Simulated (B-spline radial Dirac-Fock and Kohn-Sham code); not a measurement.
**Core and valence levels of Md⁷⁴⁺**

System: Md⁷⁴⁺, [Ar] 3d9; nuclear rms radius 5.8921 fm (A = 258).

Input file task.json (cfg lists n, l and occupation; rrms is the nuclear radius in fm):

```json
{"items": [{
  "Z": 101,
  "q": 74,
  "cfg": [[1, 0, 2], [2, 0, 2], [2, 1, 6], [3, 0, 2], [3, 1, 6], [3, 2, 9]],
  "A": 258,
  "rrms": 5.8921,
  "do": ["binding"]
}]}
```

Run with: `python xray_run.py task.json out`

Calculated with an atomic code on a B-spline grid, using multi-electron Dirac-Fock with separately optimised hole states, Breit and Lamb-shift corrections added in first order. Correlation and solid-state effects are left out. Energies are counted from the vacuum level.

All terms are in eV, carry their sign (relaxation lowers the binding energy) and add up to the binding energy; ⟨r⟩ is the mean radius of the orbital in the initial state.

| subshell | −ε (Koopmans) | relaxation | Breit | self-energy | vacuum polarisation | binding energy | ⟨r⟩ (bohr) |
| --- | --- | --- | --- | --- | --- | --- | --- |
| K (1s) | 152131.1 | -61.15 | -663.79 | -506.07 | 146.40 | 151046.5 | 0.012 |
| L1 (2s) | 33933.1 | -20.58 | -88.34 | -89.56 | 25.42 | 33760.0 | 0.048 |
| L2 (2p1/2) | 33018.7 | -26.00 | -145.80 | -13.07 | 4.35 | 32838.2 | 0.039 |
| L3 (2p3/2) | 26809.6 | -19.29 | -71.58 | -8.89 | -0.59 | 26709.3 | 0.050 |
| M1 (3s) | 12477.1 | -3.19 | -20.87 | -22.31 | 6.39 | 12437.1 | 0.124 |
| M2 (3p1/2) | 12076.6 | -4.08 | -33.71 | -4.15 | 1.27 | 12036.0 | 0.116 |
| M3 (3p3/2) | 10515.8 | -2.72 | -16.13 | -2.91 | -0.15 | 10493.9 | 0.134 |
| M4,5 (3d) | 9762.4 | -3.78 | -12.26 | 0.37 | -0.17 | 9746.5 | 0.120 |

For the deepest level, K (1s), the Breit terms make up -0.439 % of the binding energy, QED -0.238 % and orbital relaxation -0.040 %.

Spin-orbit splittings: 2p 6128.9 eV, 3p 1542.1 eV.

Going to the tabulated ground configuration of the next ion removes an electron from M4,5 (3d), computed at 9746.5 eV. NIST lists 9620 ± 90 eV as the ionisation energy of this species (theoretical), -126.54 eV from the computed value. Where a p, d or f shell is open in either ion the computed value averages over both j values and all terms, while the table refers to the lowest levels; that difference holds spin-orbit splitting (largest in heavy or highly charged ions), term energies where several electrons share open shells, and correlation, and it can reach 10 % or more.
